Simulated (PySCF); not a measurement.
Vertical excitation energies

C6H11ClO.
Z-matrix (Å and degrees, GFN2-xTB geometry), rows numbered from 1:
```
C 
C   1  1.5297
C   2  1.5322  1  112.51
C   3  1.5282  2  102.28  1   -87.22
C   4  1.5378  3  103.10  2   -29.49
C   5  1.5283  4  113.29  3   135.26
Cl  6  1.7761  5  110.43  4    63.18
O   5  1.4181  4  107.42  3    14.94
H   1  1.0869  2  111.04  3    49.25
H   1  1.0870  2  109.79  3   -71.15
H   1  1.0869  2  109.63  3   169.33
H   2  1.0955  1  108.91  3   125.29
H   3  1.0902  2  109.89  1   155.66
H   3  1.0870  2  112.28  1    34.12
H   4  1.0871  3  112.64  2  -150.07
H   4  1.0903  3  110.90  2    88.48
H   5  1.0988  4  111.09  3  -102.13
H   6  1.0896  5  110.16  4  -177.88
H   6  1.0902  5  111.01  4   -56.19
```

Level of theory: TDDFT PBE0/def2-SVPD, vertical, gas phase, core orbitals frozen in the response (PySCF).

Problem. What does the calculation give for the low-lying excited states?

Solution. 

| state | E (eV) | λ (nm) | ν̃ (cm⁻¹) | f | main configurations (H = HOMO, L = LUMO) |
| --- | --- | --- | --- | --- | --- |
| S1 | 6.83 | 181.4 | 55120 | 0.0083 | H→L (91%) |
| S2 | 7.19 | 172.5 | 57960 | 0.035 | H→L+1 (86%) |
| S3 | 7.42 | 167.2 | 59810 | 0.020 | H→L+2 (94%) |
| S4 | 7.51 | 165.0 | 60590 | 0.0041 | H-1→L+1 (51%), H-1→L (43%) |
| S5 | 7.69 | 161.2 | 62030 | 0.019 | H→L+3 (95%) |
| S6 | 7.78 | 159.5 | 62710 | 0.012 | H-2→L (42%), H-2→L+1 (40%) |

Triplets, Tamm–Dancoff:

```csv
state,E (eV),λ (nm),"main configurations (H = HOMO, L = LUMO)"
T1,6.50,190.7,"H→L (59%), H→L+1 (21%)"
T2,6.81,182.1,"H-1→L+1 (50%), H-1→L (35%)"
```

The lowest singlet lies at 6.83 eV (181 nm, vacuum ultraviolet) and is weak; its leading configuration is HOMO→LUMO (91%). The most intense listed level is S2 at 7.19 eV (173 nm, f = 0.035), 0.35 eV above S1. Löwdin shares by element: HOMO oxygen 51%, carbon 24% or more (atoms not listed hold the other 25%); LUMO carbon 27% or more, chlorine 17% (atoms not listed hold the other 56%). Orbital energies (eV): HOMO-3 -9.20, HOMO-2 -8.63, HOMO-1 -8.46, HOMO -7.47, LUMO 0.52, LUMO+1 0.80, LUMO+2 1.03. Of the 6 states listed, 4 reach f = 0.01 and none stays under 0.0005. The listed states span 0.94 eV, and the widest gap between neighbours is 0.35 eV (S1 to S2). The window holds the lowest 6 singlets.

One conformer stands for the species.

Time and hardware: the TDDFT PBE0/def2-SVPD run behind this (19 atoms in its input) took 2.6 min on one thread (processor not recorded).
